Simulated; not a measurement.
```yaml
crystal:
  periodic: [false, false, false]
  atoms:
    - {symbol: Hf, position_ang: [0.765101, -0.207950, -1.286515]}
    - {symbol: Hf, position_ang: [-0.794295, -0.762762, 1.034859]}
    - {symbol: C, position_ang: [0.862585, 0.322248, 0.656475]}
    - {symbol: C, position_ang: [-0.833390, 0.648464, -0.404818]}
basis:
  gaussian: {orbitals: def2-mTZVP}
hamiltonian: {xc: {name: HF}}
```

```sh
$ dft run in.yaml --threads 4 --pin off --events-out ev --progress --plain --max-ram 3916MiB
```

Output, abridged:

```
Functional definition: HF
1482 factors; their error is unknown
mean field evaluation 1: about -4621.2922 eV, gradient 7.1e1 eV
mean field evaluation 2: about -4606.4727 eV, gradient 1.0e2 eV
mean field evaluation 4: about -4634.6035 eV, gradient 2.9e0 eV
mean field evaluation 8: about -4634.6905 eV, gradient 2.4e-1 eV
mean field evaluation 16: about -4621.4607 eV, gradient 7.1e1 eV
mean field evaluation 32: about -4631.2682 eV, gradient 8.4e-1 eV
mean field evaluation 64: about -4623.4568 eV, gradient 4.3e1 eV
mean field evaluation 96: about -4622.7782 eV, gradient 2.6e1 eV
mean field evaluation 128: about -4617.8430 eV, gradient 1.1e1 eV
mean field -4634.85213772 eV, -170.3276744454 hartree, gradient 2.5e-5 eV, S^2 0.000000; 0 other end points of the search recorded, 0 dependent functions left out
reference -4634.85213772 eV, -170.3276744454 hartree; 18, 18 occupied and 92, 92 virtual orbitals, 1482 factors
Total energy: -4634.85213772 eV, -170.3276744454 hartree
```

It took 2.6 s on 4 threads of Arm Neoverse N1 on a shared host.

In the def2 sets Hf takes a core potential; there is no spin–orbit coupling.
